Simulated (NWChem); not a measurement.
System: C$_{5}$H$_{5}$In, singlet; SMILES of its parts [In+].c1cc[cH-]c1

Input file for NWChem:

```
start job
memory heap 200 mb stack 900 mb global 1100 mb
geometry units angstroms noautosym nocenter noautoz
  In     0.000000     0.000000     0.972486
  C     -1.063461     0.570876    -1.386799
  C     -0.871563    -0.835001    -1.386799
  C      0.524805    -1.086935    -1.386799
  C      1.195911     0.163238    -1.386799
  C      0.214308     1.187822    -1.386799
  H     -2.023600     1.086348    -1.420232
  H     -1.658505    -1.588858    -1.420232
  H      0.998587    -2.068316    -1.420232
  H      2.275666     0.310568    -1.420232
  H      0.407852     2.260258    -1.420232
end
basis spherical
  In library def2-svpd
  C library def2-svpd
  H library def2-svpd
end
ecp
  In library def2-ecp
end
dft
  xc b3lyp
  iterations 150
  semidirect filesize 400000000
end
property
  response 1 0.0773
end
task dft property
```

Low-valent species are run as closed-shell singlets; no triplet was tried in these runs. Coordinates come from a PBE0/def2-SVP optimisation. No frequency run checked for a minimum. def2 effective core potentials on In; no spin-orbit coupling.

Field at 589 nm.

What results follow from this input? (B3LYP/def2-SVPD with def2 effective core potentials on In.) Quantities: isotropic polarisability (bohr³); anisotropy (bohr³).


```yaml
isotropic polarisability (bohr³): 103.5
anisotropy (bohr³): 24.5
```
